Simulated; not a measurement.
Ag tetraazaporphyrin (C₁₆H₈AgN₈), relaxed as a doublet with UKS PBE-D4/def2-SVP, starting from the GFN2-xTB geometry. Force threshold 0.03 eV/Å.

In the def2 sets Ag takes a core potential; there is no spin–orbit coupling. Single mean-field runs in def2-SVP are fitted with def2-universal-jkfit.

Start:

```xyz
33

C     2.641   -2.585   -1.953
C     2.417   -3.309   -0.823
C     1.510   -2.562   -0.001
N     1.071   -2.958    1.177
C     0.237   -2.260    1.919
C    -0.251   -2.676    3.201
C    -1.088   -1.705    3.658
C    -1.133   -0.670    2.666
N    -1.844    0.434    2.772
C    -1.874    1.378    1.853
C    -2.639    2.585    1.954
C    -2.417    3.309    0.823
C    -1.510    2.563    0.002
N    -1.070    2.959   -1.176
C    -0.235    2.261   -1.918
C     0.252    2.676   -3.202
C     1.086    1.703   -3.659
C     1.132    0.669   -2.667
N     1.844   -0.434   -2.772
C     1.875   -1.377   -1.853
N     1.199   -1.392   -0.655
N     0.318    1.037   -1.621
N    -1.198    1.393    0.655
N    -0.317   -1.036    1.621
H     3.261   -2.826   -2.793
H     2.819   -4.264   -0.548
H     0.026   -3.598    3.672
H    -1.636   -1.671    4.578
H    -3.260    2.827    2.794
H    -2.820    4.264    0.549
H    -0.025    3.598   -3.673
H     1.631    1.667   -4.581
Ag    0.000    0.000    0.000
```

(1) Estimate the energy that the relaxation releases and the steps that it takes.

(2) Does the start keep its bonding and symmetry?

(3) Predict the relaxed structure.

Results:

(1) 0.59 eV, in 6 steps; 77 s on 8 threads of AMD EPYC 7R43 on a shared host. No frequencies were taken in this run, so the end may be a saddle point.

(2) By distances, no bond broke or formed. The bond that changes most is N22–Ag33, from 1.95 to 2.03 Å (atoms count from 1). Point group D4h at the start, C2h at the end, both within 0.05 Å; within 0.015 Å the end is Ci.

(3) 
Cartesian coordinates in Å:
```
C 2.677 -2.640 -1.991
C 2.438 -3.381 -0.859
C 1.574 -2.583 0.014
N 1.080 -2.996 1.188
C 0.192 -2.322 1.928
C -0.234 -2.704 3.277
C -1.092 -1.731 3.729
C -1.230 -0.736 2.664
N -1.941 0.392 2.757
C -1.984 1.361 1.835
C -2.677 2.640 1.991
C -2.438 3.381 0.858
C -1.574 2.583 -0.014
N -1.079 2.997 -1.188
C -0.191 2.322 -1.928
C 0.234 2.704 -3.277
C 1.091 1.730 -3.729
C 1.230 0.736 -2.664
N 1.941 -0.392 -2.756
C 1.984 -1.361 -1.835
N 1.369 -1.374 -0.603
N 0.468 1.164 -1.600
N -1.369 1.374 0.603
N -0.468 -1.164 1.600
H 3.275 -2.903 -2.871
H 2.772 -4.397 -0.617
H 0.128 -3.599 3.797
H -1.609 -1.664 4.693
H -3.275 2.903 2.871
H -2.773 4.396 0.617
H -0.128 3.598 -3.797
H 1.608 1.663 -4.693
Ag 0.000 0.000 0.000
```
Bond lengths: 16 × C–N 1.34 to 1.38 Å; 12 × C–C 1.37 to 1.47 Å; 4 × Ag–N 2.03 Å; 8 × C–H 1.10 Å.
